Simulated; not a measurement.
Cost and result for the atomization energy of CH$_{4}$OSiZn (8 atoms, 7 bonds).

```xyz
8

Zn    2.994    0.368    0.175
C    -0.530   -0.881   -0.469
O    -1.635   -0.033   -0.005
Si   -0.175    0.681    0.366
H    -0.472   -1.835    0.054
H    -0.484   -0.973   -1.552
H     0.142    1.921   -0.374
H     0.159    0.752    1.805
```

Charge 0, multiplicity 1. For Zn the d shell is correlated and the shells below it are frozen. Scalar relativity is left out up to krypton. The bonds changed during the relaxation, so this is another structure than the one it started from. Geometry: relaxed with PBE0-D4/def2-TZVP. Program: an electronic-structure code. All runs use 4 threads of an Arm Neoverse V1 on a shared host. Times are those of one run each, without the atoms' runs, and a repeat can differ threefold. Electronic energies, without spin–orbit coupling; frozen cores. CCSD(T)/CBS adds CCSD(T) − MP2 in def2-TZVPP to the MP2 limit, and its time is that of the two runs behind it. T1 = 0.015. With those shells the extrapolation isn't a true limit. B3LYP takes the VWN-RPA correlation (the form of Gaussian; ORCA's B3LYP/G).

CCSD(T)/CBS is a level of theory with its own doubt, some kJ/mol a heavy atom from the limit and from the frozen cores, so smaller differences don't rank the functionals.

```json
{"level": "PBE-D4/def2-TZVPP (with forces)", "functions": "224", "wall time": "2.3 s", "atomization (kcal/mol)": "599.8", "difference from CCSD(T)/CBS": "11.5", "per bond": "1.6"}
{"level": "PBE0-D4/def2-TZVPP", "functions": "224", "wall time": "3.1 s", "atomization (kcal/mol)": "586.2", "difference from CCSD(T)/CBS": "-2.1", "per bond": "-0.3"}
{"level": "B3LYP-D4/def2-TZVPP (with forces)", "functions": "224", "wall time": "4.6 s", "atomization (kcal/mol)": "587.0", "difference from CCSD(T)/CBS": "-1.3", "per bond": "-0.2"}
{"level": "r2SCAN-D4/def2-TZVPP (with forces)", "functions": "224", "wall time": "4.6 s", "atomization (kcal/mol)": "590.7", "difference from CCSD(T)/CBS": "2.4", "per bond": "0.3"}
{"level": "B2PLYP/def2-TZVPP", "functions": "224", "wall time": "5 s", "atomization (kcal/mol)": "579.5", "difference from CCSD(T)/CBS": "-8.8", "per bond": "-1.3"}
{"level": "ωB97X-V/def2-TZVPP", "functions": "224", "wall time": "7 s", "atomization (kcal/mol)": "590.0", "difference from CCSD(T)/CBS": "1.7", "per bond": "0.2"}
{"level": "ωB97M-V/def2-TZVPP (with forces)", "functions": "224", "wall time": "10 s", "atomization (kcal/mol)": "589.4", "difference from CCSD(T)/CBS": "1.1", "per bond": "0.2"}
{"level": "MP2/def2-QZVPP", "functions": "404", "wall time": "17 s", "atomization (kcal/mol)": "591.9", "difference from CCSD(T)/CBS": "3.6", "per bond": "0.5"}
{"level": "CCSD(T)/def2-TZVPP", "functions": "224", "wall time": "93 s", "atomization (kcal/mol)": "570.6", "difference from CCSD(T)/CBS": "-17.7", "per bond": "-2.5"}
{"level": "CCSD(T)/CBS(def2)", "functions": "–", "wall time": "110 s", "atomization (kcal/mol)": "588.3", "difference from CCSD(T)/CBS": "0.0", "per bond": "0.0"}
```

In def2-TZVPP, CCSD(T) changes the Hartree–Fock value by +161.0 kcal/mol (the triples alone add +10.3 kcal/mol) and MP2 changes it by +171.6 kcal/mol; breaking electron pairs costs correlation energy, which Hartree–Fock lacks. The D4 term adds +7.0 kcal/mol with B3LYP and +3.7 kcal/mol with PBE0; it sums over pairs of atoms, weighted by their polarisabilities, and B3LYP, whose exchange is more repulsive, gets the larger term. From PBE to PBE0 (25 % exact exchange), in def2-TZVPP and without D4, the atomization energy moves by −12.9 kcal/mol: exact exchange takes away binding that semilocal exchange gives to molecules.
